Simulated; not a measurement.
The numbers below are computed, except where a source is named.
Bi I, 83 electrons, occupied as [Hg] 6p3. Code: a radial shooting solver on a logarithmic mesh with Libxc functionals. Model: Dirac Kohn-Sham, LDA (Slater exchange, Perdew-Wang correlation), spin-unpolarised, spherical densities, point nucleus; open shells fill j = l - 1/2 first.

Spin-orbit splittings of the eigenvalues, e(l+1/2) - e(l-1/2), with zeta = 2 splitting/(2l+1) and mean radii in bohr:

2p: occ. 6; splitting (eV) 2318; zeta (eV) 1545; <r> j=l-1/2 0.05390; <r> j=l+1/2 0.06294
3p: occ. 6; splitting (eV) 518.9; zeta (eV) 345.9; <r> j=l-1/2 0.1616; <r> j=l+1/2 0.1781
3d: occ. 10; splitting (eV) 110.1; zeta (eV) 44.02; <r> j=l-1/2 0.1545; <r> j=l+1/2 0.1595
4p: occ. 6; splitting (eV) 128.1; zeta (eV) 85.42; <r> j=l-1/2 0.3779; <r> j=l+1/2 0.4128
4d: occ. 10; splitting (eV) 23.91; zeta (eV) 9.564; <r> j=l-1/2 0.4163; <r> j=l+1/2 0.4274
4f: occ. 14; splitting (eV) 5.495; zeta (eV) 1.570; <r> j=l-1/2 0.4381; <r> j=l+1/2 0.4443
5p: occ. 6; splitting (eV) 24.90; zeta (eV) 16.60; <r> j=l-1/2 0.8844; <r> j=l+1/2 0.9750
5d: occ. 10; splitting (eV) 3.011; zeta (eV) 1.204; <r> j=l-1/2 1.213; <r> j=l+1/2 1.258
6p: occ. 3; splitting (eV) 1.894; zeta (eV) 1.263; <r> j=l-1/2 2.772; <r> j=l+1/2 3.238

Cost: the calculation behind this took 0.25 s (wall time) on one thread of Arm Neoverse N1. The host was shared, so the time is rough.
